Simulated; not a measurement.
Results of a calculation; reference values are marked as such.
Fr V, 83 electrons, occupied as [Hg] 6p3. Code: a radial shooting solver on a logarithmic mesh with Libxc functionals. Model: non-relativistic Kohn-Sham, LDA (Slater exchange, Perdew-Wang correlation), spin-polarised, spherical densities, point nucleus; open shells are filled with parallel spins first (spin-orbit coupling, left out, can overturn this in heavy ions); relativity is left out, which matters for an element this heavy.

Normalised radial functions P(r) = r R(r), r in bohr:

r           5f up
0.002538   0.0000
0.003412   0.0000
0.004588   0.0000
0.006168   0.0000
0.008293   0.0000
0.01115    0.0001
0.01499    0.0003
0.02015    0.0008
0.0271     0.0021
0.03643    0.0058
0.04898    0.0149
0.06585    0.0355
0.08854    0.0769
0.119      0.1478
0.16       0.2441
0.2152     0.3313
0.2893     0.3407
0.3889     0.2067
0.5229    -0.0729
0.7031    -0.4132
0.9452    -0.6827
1.271     -0.7921
1.709     -0.7332
2.297     -0.5438
3.088     -0.3007
4.152     -0.1105
5.583     -0.0235

5f up (empty): eigenvalue -31.558 eV, 1 radial node at r = 0.489 bohr, <r> = 1.70 bohr, 90 % of the charge inside 2.69 bohr.

The run behind this took 0.27 s on one thread (processor not recorded).
